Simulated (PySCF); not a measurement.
## Small edits and their spectra

Starting compound: `C=CCC1=CC(=O)[SiH2]C1`, C₇H₁₀OSi.

1H NMR (400 MHz, computed): δ 6.43 (s, 1H), 5.95 (m, 1H), 5.65 (m, 1H), 5.54 (m, 1H), 4.08 (m, 2H), 3.30 (d, 2H), 1.85 (m, 2H). 13C{1H} NMR (computed): δ 235.7 (C), 184.3 (C), 147.8 (CH), 145.3 (CH), 125.9 (CH2), 50.0 (CH2), 15.3 (CH2).

Theory: coordinates at the GFN2-xTB level, NMR shieldings at PBE0/pcSseg-1/GIAO, in PySCF (one conformer, non-relativistic Hamiltonian, averaged over atoms made equivalent by symmetry, fast rotation or ring inversion, no solvent model).

Shifts are taken against calculated references (same method and geometry level): 1H, 13C against TMS. Where no couplings were computed, multiplicities follow the n + 1 count of equivalent neighbours, and m marks all less simple cases (inequivalent or close neighbours, rings, F or P nearby). Shifts are as computed. Against solution values, carbons near 30 ppm lie about +3 ppm off and those near 130 ppm about +5 ppm. Of 1211 compounds with measured shifts, 218 miss one by over three times the rms of a fit or turn the order of signals round; such compounds aren't used in these exercises.

(1) What are the spectra after this edit: H2 added to a C-C multiple bond, giving `CCCC1=CC(=O)[SiH2]C1`?

(2) What are the spectra after this edit: C replaced by Si, giving `C=C[SiH2]C1=CC(=O)[SiH2]C1`?

(3) What are the spectra after this edit: SiH2 inserted into a C-C bond, giving `C=C[SiH2]CC1=CC(=O)[SiH2]C1`?

(4) What are the spectra after this edit: CH2 inserted into a C-C bond, giving `C=CCCC1=CC(=O)[SiH2]C1`?

Answers

(1) 1H NMR (400 MHz, computed): δ 6.38 (s, 1H), 4.10 (m, 2H), 2.39 (t, 2H), 1.85 (m, 2H), 1.59 (m, 2H), 1.21 (t, 3H). 13C{1H} NMR (computed): δ 234.7 (C), 187.9 (C), 147.4 (CH), 46.8 (CH2), 28.7 (CH2), 17.7 (CH3), 16.1 (CH2).

(2) 1H NMR (400 MHz, computed): δ 6.86 (s, 1H), 6.58 (m, 1H), 6.48 (m, 1H), 6.02 (m, 1H), 4.86 (d, 2H), 4.00 (m, 2H), 2.16 (m, 2H). 13C{1H} NMR (computed): δ 238.3 (C), 181.4 (C), 161.7 (CH), 144.5 (CH2), 137.3 (CH), 18.3 (CH2).

(3) 1H NMR (400 MHz, computed): δ 6.50 (m, 1H), 6.45 (m, 1H), 6.36 (s, 1H), 6.33 (m, 1H), 4.49 (m, 2H), 4.13 (m, 2H), 2.33 (t, 2H), 1.92 (m, 2H). 13C{1H} NMR (computed): δ 232.2 (C), 185.1 (C), 146.9 (CH), 144.9 (CH2), 138.8 (CH), 30.2 (CH2), 17.7 (CH2).

(4) 1H NMR (400 MHz, computed): δ 6.29 (s, 1H), 5.84 (m, 1H), 5.32 (m, 1H), 5.24 (m, 1H), 4.06 (m, 2H), 2.62 (m, 2H), 2.47 (m, 2H), 1.65 (m, 2H). 13C{1H} NMR (computed): δ 234.7 (C), 185.3 (C), 149.8 (CH), 146.1 (CH), 122.5 (CH2), 41.8 (CH2), 36.9 (CH2), 14.7 (CH2).

Timing: 5 timed runs behind this (PBE0/pcSseg-1 NMR shielding; inputs of 19 to 22 atoms) took 35 s to 4 min of wall time each (median 55 s), on one thread of Intel Xeon 6975P-C or Intel Xeon at 2.5 GHz. The hosts were shared with other jobs.
